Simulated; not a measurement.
Values are calculated unless marked as measured or tabulated.
Cd15+, configuration [Ar] 3d10 4s2 4p3. Code: a radial shooting solver on a logarithmic mesh with Libxc functionals. Model: scalar-relativistic Kohn-Sham, PBE, spin-polarised, spherical densities, finite nucleus; open shells are filled with parallel spins first (spin-orbit coupling, left out, can overturn this in heavy ions); Fermi nuclear charge, rms radius 4.6087 fm.

Normalised radial functions P(r) = r R(r), r in bohr:

r           3p up    4s up
0.002218   0.0083   0.1113
0.00323    0.0161   0.1502
0.004705   0.0313   0.1974
0.006853   0.0603   0.2495
0.009981   0.1143   0.2962
0.01454    0.2102   0.3163
0.02117    0.3689   0.2753
0.03083    0.6011   0.1328
0.04491    0.8722  -0.1240
0.06541    1.0438  -0.4139
0.09526    0.8510  -0.5093
0.1387     0.0644  -0.1554
0.2021    -1.1020   0.5212
0.2943    -1.8294   0.7548
0.4286    -1.5027  -0.0689
0.6243    -0.6424  -1.1711
0.9093    -0.1229  -1.1893
1.324     -0.0076  -0.4285
1.929     -0.0001  -0.0475
2.809     0.0000  -0.0010

3p up: eigenvalue -957.55 eV, 1 radial node at r = 0.142 bohr, <r> = 0.354 bohr, 90 % of the charge inside 0.531 bohr. 4s up: eigenvalue -423.34 eV, 3 radial nodes at r = 0.0381, 0.152, 0.420 bohr, <r> = 0.789 bohr, 90 % of the charge inside 1.12 bohr.

Run time: the run behind this took 0.15 s on one thread (processor not recorded).
